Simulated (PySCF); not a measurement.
AlH5N2O, SMILES [Al]([NH2])([OH])[NH2]. Heavy atoms are numbered as in [Al:1]([OH:2])([NH2:4])[NH2:7]. Hydrogens are named by the atom that carries them.

Coordinates come from a B3LYP-D3(BJ)/def2-SVP optimisation. The geometry has at least one imaginary mode, so it is a saddle point at that level. One conformer was computed; it need not be the lowest.

Method: PySCF with PBE0/def2-TZVP.

ESP charges are fitted to the potential on shells at 1.4 to 2.0 van der Waals radii. Atomic charges (e), one atom of each kind:

```tsv
atom	Löwdin	IAO	meta-Löwdin	Mulliken	ESP fit
Al1	-0.18	1.25	1.07	0.72	___
O2 (OH)	-0.10	-0.86	-0.81	-0.62	___
H on O2	0.17	0.39	0.37	0.31	0.52
N4 (NH2)	-0.27	-0.93	-0.78	-0.67	___
H on N4	0.16	0.27	0.24	0.24	0.47
```

Complete the blanks. (The exact figures need the calculation; the answer reports its results.)


- Al1, ESP fit: 1.65
- O2 (OH), ESP fit: -1.07
- N4 (NH2), ESP fit: -1.51
